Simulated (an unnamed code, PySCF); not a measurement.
HF/3-21G against CCSD(T) for [ClH2Si]+. Each level is taken at its own relaxed geometries (PySCF for HF/3-21G; the unnamed code for the rest; where no basis is named, def2-TZVP; correlated levels with the program's default frozen cores; DFT functionals carry a dispersion term only where D3 is named; B3LYP without a tag has the VWN-RPA local term).

The structure compared is the lowest at CCSD(T) among those that both levels reach and that pass the checks made (modes over 15 cm⁻¹, clear bonding, no singlet with degenerate open orbitals and, where defined, T1 under 0.022 for singlets or 0.03 for open shells and <S²> within 0.1 of the pure value). Its geometry at CCSD(T):

```xyz
4

Si    -0.1384     0.0006    -0.0019
Cl     1.8137    -0.0082     0.0255
H     -0.8317     1.2909    -0.0152
H     -0.8435    -1.2833    -0.0083
```
Charge +1, spin multiplicity 1.

```tsv
quantity	HF/3-21G	BLYP/6-31G*	B3LYP/6-31G*	HF/STO-3G	r2SCANh	CAM-B3LYP	MP2	CCSD(T)
mean Cl–Si bond of the singlet (Å)	?	1.986	1.968	2.015	1.944	1.944	1.947	1.952
mean Si–H bond of the singlet (Å)	?	1.483	1.471	1.440	1.466	1.463	1.460	1.465
highest mode of the singlet (cm⁻¹)	?	2318	2396	2860	2368	2383	2428	2385
harmonic zero-point energy of the singlet (kcal/mol)	?	10.54	10.92	12.61	10.90	10.98	11.18	10.97
```

Task: Estimate the withheld HF/3-21G values from the levels shown.

Result: 
- mean Cl–Si bond of the singlet (Å), HF/3-21G: 2.069
- mean Si–H bond of the singlet (Å), HF/3-21G: 1.459
- highest mode of the singlet (cm⁻¹), HF/3-21G: 2483
- harmonic zero-point energy of the singlet (kcal/mol), HF/3-21G: 11.20

HF/3-21G − CCSD(T): mean Cl–Si bond of the singlet (Å) +0.117; mean Si–H bond of the singlet (Å) -0.006; highest mode of the singlet (cm⁻¹) +98; harmonic zero-point energy of the singlet (kcal/mol) +0.23.

Singlets are restricted at HF/3-21G, MP2, CCSD(T). Singlets are unrestricted at BLYP/6-31G*, B3LYP/6-31G*, HF/STO-3G, r2SCANh, CAM-B3LYP. CCSD(T) started from a stationary point reached with r2SCANh/def2-TZVP; MP2 started from a stationary point reached with r2SCANh/def2-TZVP. Only some starts were tried; other isomers or loose complexes may lie lower. Multiplicity 3 is left out (unconverged or unlike at the two levels, or too high above the lowest end found). Modes are matched by rank, not by symmetry. 

CCSD(T) is a level with limits of its own, so these are differences from it and not errors. Differences are taken before rounding.
Bonds are judged by distance (1.2 times the sum of covalent radii, 1.32 for bridging hydrogen, 1.5 where pieces are held stiffly; atoms across a flat four-ring of two O, N, S or halogen bridges, and doubly bridged s-block atoms, are not joined).
